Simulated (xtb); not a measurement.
xtb input (GFN1-xTB):

```bash
xtb mol.xyz --gfn 1 --sp --chrg 0 --uhf 1
```
mol.xyz:
```
8

C      2.14400985    -0.03804076     0.04470844
C      0.99991470    -0.56907064     0.36229140
C     -0.32995321     0.01869288    -0.01483141
F     -0.22378005     1.15405703    -0.71691960
F     -1.04580237    -0.85532507    -0.75532112
F     -1.06397830     0.28577609     1.08723308
H      3.19418550    -0.23560928     0.17742290
H      0.92403292    -1.49445204     0.93463525
```

End of the output:

```
         :::::::::::::::::::::::::::::::::::::::::::::::::::::
         ::                     SUMMARY                     ::
         :::::::::::::::::::::::::::::::::::::::::::::::::::::
         :: total energy             -22.722839757366 Eh    ::
         :: gradient norm              0.022684895700 Eh/a0 ::
         :: HOMO-LUMO gap              3.130043338206 eV    ::
         ::.................................................::
         :: SCC energy               -22.852830892301 Eh    ::
         :: -> electrostatic           0.061132573455 Eh    ::
         :: repulsion energy           0.131934550786 Eh    ::
         :: dispersion energy         -0.001943415851 Eh    ::
         :: halogen bond corr.         0.000000000000 Eh    ::
         :: add. restraining           0.000000000000 Eh    ::
         :: total charge               0.000000000000 e     ::
         :::::::::::::::::::::::::::::::::::::::::::::::::::::

           -------------------------------------------------
          |                Property Printout                |
           -------------------------------------------------

    * Orbital Energies and Occupations

         #    Occupation            Energy/Eh            Energy/eV
      -------------------------------------------------------------
         1        2.0000           -0.9100966             -24.7650
       ...           ...                  ...                  ...
         6        2.0000           -0.6556722             -17.8417
         7        2.0000           -0.6491309             -17.6638
         8        2.0000           -0.6487584             -17.6536
         9        2.0000           -0.6063924             -16.5008
        10        2.0000           -0.5877409             -15.9932
        11        2.0000           -0.5845754             -15.9071
        12        2.0000           -0.5753265             -15.6554
        13        2.0000           -0.5660125             -15.4020
        14        2.0000           -0.5652910             -15.3824
        15        2.0000           -0.5644274             -15.3589
        16        2.0000           -0.5308231             -14.4444
        17        2.0000           -0.4968269             -13.5193
        18        1.0000           -0.4022317             -10.9453 (HOMO)
        19                         -0.2872047              -7.8152 (LUMO)
Note: The following floating-point exceptions are signalling: IEEE_DENORMAL
normal termination of xtb
        20                         -0.1314612              -3.5772
        21                         -0.1212367              -3.2990
        22                         -0.0367918              -1.0012
        23                         -0.0099215              -0.2700
        24                          0.0099120               0.2697
        25                          0.0828484               2.2544
        26                          0.2640390               7.1849
        27                          0.3333604               9.0712
        28                          0.6821827              18.5631
      -------------------------------------------------------------
                  HL-Gap            0.1150270 Eh            3.1300 eV
             Fermi-level           -0.3971237 Eh          -10.8063 eV

  Mulliken/CM5 charges         n(s)   n(p)   n(d)
     1C    -0.02519 -0.07770   1.168  2.857  0.000
     2C    -0.05234 -0.09835   1.055  2.998  0.000
     3C     0.64793  0.69994   1.013  2.339  0.000
     4F    -0.23815 -0.25920   1.815  5.423  0.000
     5F    -0.24634 -0.26718   1.821  5.426  0.000
     6F    -0.24634 -0.26718   1.821  5.426  0.000
     7H     0.06840  0.12082   0.932  0.000  0.000
     8H     0.09203  0.14884   0.908  0.000  0.000

Wiberg/Mayer (AO) data.
largest (>0.10) Wiberg bond orders for each atom

 ---------------------------------------------------------------------------
     #   Z sym  total        # sym  WBO       # sym  WBO       # sym  WBO
 ---------------------------------------------------------------------------
     1   6 C    3.223 --     2 C    2.081     7 H    0.988
     2   6 C    3.982 --     1 C    2.081     3 C    0.936     8 H    0.899
     3   6 C    3.764 --     4 F    0.938     2 C    0.936     5 F    0.920
                             6 F    0.920
     4   9 F    1.064 --     3 C    0.938
     5   9 F    1.055 --     3 C    0.920
     6   9 F    1.055 --     3 C    0.920
     7   1 H    1.004 --     1 C    0.988
     8   1 H    0.988 --     2 C    0.899
 ---------------------------------------------------------------------------

Topologies differ in total number of bonds
Writing topology from bond orders to xtbtopo.mol

 dipole moment from electron density (au)
     X       Y       Z
   1.0080  -0.5991   0.3810  total (Debye):    3.134

           -------------------------------------------------
          | TOTAL ENERGY              -22.722839757366 Eh   |
          | GRADIENT NORM               0.022684895700 Eh/α |
          | HOMO-LUMO GAP               3.130043338206 eV   |
           -------------------------------------------------

------------------------------------------------------------------------
------------------------------------------------------------------------
 total:
 SCF:
```
